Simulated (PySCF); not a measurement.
# At⁺ (astatine, charge +1): UHF calculation

Configuration: [Xe] 4f14 5d10 6s2 6p4, high-spin 3P determinant. Calculation: PySCF 2.14, in def2-TZVP with the def2 core potential (60 electrons); a scalar-relativistic core potential.

```json
{"Total energy": "-261.030459 hartree", "One-electron energy": "-446.4401 hartree", "Hartree (Coulomb) energy": "203.5278 hartree", "Exchange energy": "-18.1182 hartree", "⟨S²⟩": "2.0091", "⟨L²⟩": "2.036", "Sum of ⟨r⟩": "32.32 bohr", "Sum of ⟨r²⟩": "57.80 bohr²", "Traceless quadrupole moment −½Σ⟨3z² − r²⟩ along its main axis": "-2.70 e·bohr²", "Time after the integrals": "0.24 s of wall time on 1 thread of Neoverse-V1 (shared host)"}
```

```csv
shell,electrons,mean orbital energy (hartree),spread (hartree),"rms radius, mean of both spins (bohr)"
5s α,1,-8.14928,0,0.851
5s β,1,-8.13326,0,0.851
5p α,3,-5.43739,0.02328,0.960
5p β,3,-5.42444,0.00558,0.960
5d α,5,-2.15915,0.02757,1.20
5d β,5,-2.14431,0.01397,1.20
6s α,1,-1.31884,0,2.09
6s β,1,-1.14924,0,2.09
6p α,3,-0.71074,0.05660,2.63
6p β,1,-0.63528,0,2.63
```

Energies and moments cover only the electrons outside the core potential. Spin-orbit coupling is strong in this species (close to jj coupling), so the high-spin LS determinant is a model state, not a physical level.
